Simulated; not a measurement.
Db I, 105 electrons, occupied as [Rn] 5f14 6d3 7p2 (not the ground configuration).

Method: scalar-relativistic Kohn-Sham, BLYP, spin-polarised, spherical densities, point nucleus; open shells are filled with parallel spins first (spin-orbit coupling, left out, can overturn this in heavy ions); computed with a radial shooting solver on a logarithmic mesh with Libxc functionals.

Energy parts (eV):
total: -1075416.31
kinetic: 1366892.22
electron-nucleus: -2816097.49
Hartree: 390270.87
exchange-correlation: -16481.91

Orbitals (lengths in bohr, moments of r in powers of bohr; r(90%) holds 90 % of the orbital's charge):
orbital  occ.  eigenvalue (eV)  r(90%)
1s up       1        -162392.4  0.0207
1s down     1        -162392.4  0.0207
2s up       1        -32052.91  0.0727
2s down     1        -32052.86  0.0727
2p up       3        -25004.61  0.0743
2p down     3        -25004.56  0.0743
3s up       1        -8423.908   0.177
3s down     1        -8423.891   0.177
3p up       3        -6526.393   0.192
3p down     3        -6526.375   0.192
3d up       5        -5235.971   0.181
3d down     5        -5235.935   0.181
4s up       1        -2312.025   0.367
4s down     1        -2311.978   0.367
4p up       3        -1697.460   0.409
4p down     3        -1697.416   0.409
4d up       5        -1205.707   0.431
4d down     5        -1205.656   0.431
4f up       7        -724.7776   0.428
4f down     7        -724.7305   0.428
5s up       1        -556.8001   0.723
5s down     1        -556.6872   0.724
5p up       3        -356.8879   0.836
5p down     3        -356.7930   0.836
5d up       5        -184.0929   0.977
5d down     5        -183.9968   0.976
6s up       1         -87.6719    1.57
6s down     1         -87.0902    1.57
6p up       3         -40.3923    2.04
6p down     3         -39.2827    2.03
5f up       7         -26.5131    1.41
5f down     7         -26.1945    1.39
6d up       3          -6.1025    3.68
6d down     0          -4.4523    3.66
7p up       2          -2.8031    6.64

The highest occupied level is 7p up at -2.803 eV. The configuration is held as typed, so some empty levels lie below it. The density falls to 0.001 e/bohr^3 at r = 5.42 bohr. Spin moment in Bohr magnetons: 5. Summed over all electrons, <r^2> = 106.3 bohr^2, which gives a Langevin (diamagnetic) susceptibility term of -84.2 x 10^-6 cm^3/mol.

Timing: the calculation behind this needed 0.62 s (wall time) on one thread (processor not recorded).
